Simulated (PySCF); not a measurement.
FNa. Atoms are numbered in the order given.

```xyz
2

Na     0.0000     0.0000    -0.8710
F      0.0000     0.0000     1.0646
```
Charge 0, spin multiplicity 1.

Geometry optimised at B3LYP-D3(BJ)/def2-TZVPD.

Calculation: B3LYP/def2-TZVPD (PySCF).

Mulliken values depend strongly on the basis, most of all with diffuse functions as here. ESP charges are fitted to the potential on shells at 1.4 to 2.0 van der Waals radii. Atomic charges (e):

| atom | IAO | ESP fit | Mulliken | meta-Löwdin |
|---|---|---|---|---|
| Na1 | 0.92 | ? | 0.95 | 0.90 |
| F2 | -0.92 | ? | -0.95 | -0.90 |

Question: Fill in the missing entries. (An estimate is asked for; the answer gives what the named calculation found.)

Answer: 
- Na1, ESP fit: 0.83
- F2, ESP fit: -0.83
